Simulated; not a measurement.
Kr V, configuration [Ar] 3d10 4s2 4p2. Method: scalar-relativistic Kohn-Sham, LDA (Slater exchange, Perdew-Wang correlation), spin-polarised, spherical densities, point nucleus; open shells are filled with parallel spins first; computed with a radial shooting solver on a logarithmic mesh with Libxc functionals.

Normalised radial functions P(r) = r R(r), r in bohr:

r           3p up  4s down    4p up
0.003472   0.0071   0.0704   0.0026
0.003977   0.0092   0.0788   0.0033
0.004521   0.0116   0.0873   0.0042
0.005138   0.0146   0.0964   0.0053
0.005839   0.0184   0.1061   0.0066
0.00669    0.0236   0.1170   0.0085
0.007604   0.0297   0.1277   0.0107
0.008642   0.0373   0.1386   0.0134
0.009901   0.0474   0.1501   0.0171
0.01125    0.0593   0.1606   0.0213
0.01279    0.0740   0.1702   0.0266
0.01465    0.0932   0.1790   0.0335
0.01665    0.1154   0.1852   0.0415
0.01893    0.1422   0.1886   0.0512
0.02169    0.1765   0.1882   0.0635
0.02465    0.2150   0.1828   0.0773
0.02801    0.2599   0.1717   0.0935
0.03209    0.3152   0.1523   0.1133
0.03648    0.3741   0.1260   0.1344
0.04146    0.4392   0.0912   0.1576
0.0475     0.5136   0.0449   0.1841
0.05398    0.5858  -0.0071   0.2097
0.06135    0.6565  -0.0656   0.2346
0.07029    0.7240  -0.1318   0.2580
0.07989    0.7733  -0.1938   0.2745
0.0908     0.8004  -0.2499   0.2826
0.1032     0.7962  -0.2934   0.2788
0.1182     0.7470  -0.3178   0.2579
0.1344     0.6499  -0.3128   0.2194
0.1527     0.4979  -0.2749   0.1605
0.175      0.2754  -0.1957   0.0759
0.1989     0.0146  -0.0867  -0.0216
0.226     -0.2827   0.0479  -0.1302
0.259     -0.6152   0.2035  -0.2472
0.2943    -0.9155   0.3414  -0.3458
0.3345    -1.1737   0.4487  -0.4190
0.3832    -1.3718   0.5051  -0.4539
0.4356    -1.4663   0.4869  -0.4353
0.495     -1.4645   0.3922  -0.3614
0.5672    -1.3641   0.2126  -0.2238
0.6446    -1.1968  -0.0137  -0.0477
0.7326    -0.9860  -0.2691   0.1582
0.8394    -0.7469  -0.5363   0.3870
0.954     -0.5352  -0.7495   0.5880
1.084     -0.3557  -0.8977   0.7522
1.242     -0.2104  -0.9652   0.8654
1.412     -0.1168  -0.9414   0.9018
1.605     -0.0584  -0.8444   0.8681
1.824     -0.0260  -0.6972   0.7732
2.089     -0.0095  -0.5176   0.6262
2.375     -0.0032  -0.3557   0.4702
2.699     -0.0009  -0.2211   0.3217
3.092     -0.0002  -0.1180   0.1922
3.514     0.0000  -0.0575   0.1053
3.994     0.0000  -0.0244   0.0509
4.576     0.0000  -0.0083   0.0201
5.201     0.0000  -0.0025   0.0072

3p up: eigenvalue -251.61 eV, 1 radial node at r = 0.200 bohr, <r> = 0.541 bohr, 90 % of the charge inside 0.824 bohr. 4s down: eigenvalue -71.828 eV, 3 radial nodes at r = 0.0531, 0.216, 0.640 bohr, <r> = 1.43 bohr, 90 % of the charge inside 2.07 bohr. 4p up: eigenvalue -57.722 eV, 2 radial nodes at r = 0.194, 0.665 bohr, <r> = 1.59 bohr, 90 % of the charge inside 2.33 bohr.

Cost: the run behind this needed 0.26 s of wall time on one thread of Intel Xeon Platinum 8259CL. The host was shared with other jobs.
